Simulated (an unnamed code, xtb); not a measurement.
BGaH2Si: which of two structures lies lower

We compare a, a singlet given by its coordinates, with b, a triplet given by its coordinates. Both are isolated molecules in the gas phase, relaxed with B3LYP-D3(BJ)/def2-SVP.

a (Å):

| atom | x (Å) | y (Å) | z (Å) |
| --- | --- | --- | --- |
| B | 0.0846 | -0.3231 | 0.8009 |
| Ga | -0.5010 | 0.5490 | -1.1893 |
| Si | -0.6877 | -1.5516 | -0.3302 |
| H | 0.5982 | 0.3829 | 1.6226 |
| H | -0.5040 | 1.8732 | -2.0280 |

Close contacts (Å): B1–Ga2 2.25, B1–Si3 1.84, Ga2–Si3 2.28, B1–H4 1.20, Ga2–H5 1.57.

b (Å):

```
atom    x (Å)    y (Å)    z (Å)
   B   0.3878  -0.0594  -0.5590
  Ga   1.1926  -0.8412   1.7842
  Si  -0.7354  -1.4891   0.3300
   H   0.3479   0.0244  -1.7662
   H   1.0203   0.8490  -0.0373
```

Close contacts (Å): B1–Ga2 2.60, B1–Si3 2.02, Ga2–Si3 2.50, B1–H4 1.21, B1–H5 1.22.

**Question.** Estimate E(b) − E(a) at the level CCSD(T)/def2-TZVPP.

**Answer.** Calculated at CCSD(T)/def2-TZVPP: E(b) − E(a) = +14.7 kcal/mol, so structure a lies lower.

The same difference at several levels:

```tsv
level	geometry	E(b) − E(a) (kcal/mol)	departure from the last row (kcal/mol)	job, with rough time for the two
B3LYP-D3(BJ)/def2-SVP	B3LYP-D3(BJ)/def2-SVP	+4.5	−10.2	optimisation, 2.8 min
HF/def2-TZVPP	B3LYP-D3(BJ)/def2-SVP	−9.8	−24.5	part of the CCSD(T) run
MP2/def2-TZVPP	B3LYP-D3(BJ)/def2-SVP	+22.1	+7.4	part of the CCSD(T) run
CCSD(T)/def2-TZVPP	B3LYP-D3(BJ)/def2-SVP	+14.7		single point, 4.4 min
```

HF/def2-TZVPP puts the two in the other order. The largest departure from CCSD(T)/def2-TZVPP is that of HF/def2-TZVPP, 24.5 kcal/mol. Levels run at GFN2-xTB geometries aren't shown. The triplet state of b needn't be its ground state.

With harmonic frequencies from B3LYP-D3(BJ)/def2-SVP (ideal gas, rigid rotor, one conformer each, 298.15 K, 1 atm): on the last row, ΔE + ΔZPE = +15.0, ΔH = +15.3, ΔG = +13.6 kcal/mol.

Open shells are spin-unrestricted. The correlated steps freeze 15 core orbitals; the filled d shell of Ga is correlated, in a basis made for valence electrons. ΔG holds the spin degeneracy. Mirror images aren't counted in ΔG. Codes used: unnamed code; the last row on 1 thread of Intel(R) Xeon(R) Processor @ 2.50GHz (Skylake/Cascade Lake) on a shared host.

Hardware: 10 timed runs behind this (inputs of 5 atoms), each on one thread of Intel Xeon at 2.5 GHz (Skylake/Cascade Lake). The machines were shared, and the unnamed code was a development build.
